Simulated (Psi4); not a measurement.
HAl (SMILES [AlH]), singlet, geometry from GFN2-xTB (such geometries of metal compounds can be far from the true shape).

Psi4 was given this input:
```
memory 2 GB

molecule mol {
0 1
Al   -0.000000   -0.000000   -0.115220
H     0.000000    0.000000    1.497855
}

set {
  basis aug-cc-pvtz
  reference rhf
  freeze_core true
}

energy('mp2')
print_variables()
```

What number of basis functions does MP2/aug-cc-pVTZ (Psi4 1.11) give?

73

What total energy does MP2/aug-cc-pVTZ give?

-6599.4347 eV

Give the nuclear repulsion energy at the level MP2/aug-cc-pVTZ.

4.2647 Eh
